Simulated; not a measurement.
Results of a calculation; reference values are marked as such.
All-electron atom: At in [Hg] 6p5. Level of theory: scalar-relativistic Kohn-Sham, r2SCAN, spin-polarised, spherical densities, finite nucleus; open shells are filled with parallel spins first (spin-orbit coupling, left out, can overturn this in heavy ions); meta-GGA in the generalised Kohn-Sham scheme; Fermi nuclear charge, rms radius 5.5391 fm (a radial shooting solver on a logarithmic mesh with Libxc functionals).

Normalised radial functions P(r) = r R(r), r in bohr:

```
   r/bohr * 5p down, o 6s down (the largest magnitude, 1.24, reaches the edge; | marks zero, & curves that meet)
0.0005919                             *o
0.0008021                             *o
 0.001087                             *o
 0.001473                             *o
 0.001997                             *o
 0.002706                             * o
 0.003697                             |*o
 0.005011                             |*o
 0.006791                             | &
 0.009203                             | &
  0.01247                             |o  *
   0.0169                             o    *
  0.02291                            o|      *
  0.03105                          o  |       *
  0.04208                          o  |      *
  0.05703                           o |  *
  0.07791                         *   |o
   0.1056                   *         |   o
   0.1431                    *        |   o
   0.1939                            o|*
   0.2628                       o     |            *
   0.3562                         o   |            *
   0.4828                         *   |    o
   0.6543      *                      |         o
   0.8867  *                          | o
    1.202           *      o          |
    1.629           o          *      |
    2.225              o             *|
    3.016                     o       *
    4.087                          o  *
    5.539                            o*
    7.507                             &
```

5p down: eigenvalue -119.54 eV, 3 radial nodes at r = 0.0662, 0.190, 0.458 bohr, <r> = 0.896 bohr, 90 % of the charge inside 1.28 bohr. 6s down: eigenvalue -19.560 eV, 5 radial nodes at r = 0.0176, 0.0714, 0.184, 0.410, 0.932 bohr, <r> = 1.97 bohr, 90 % of the charge inside 2.86 bohr.

Run time: the calculation behind this took 0.24 s of wall time on one thread (processor not recorded).
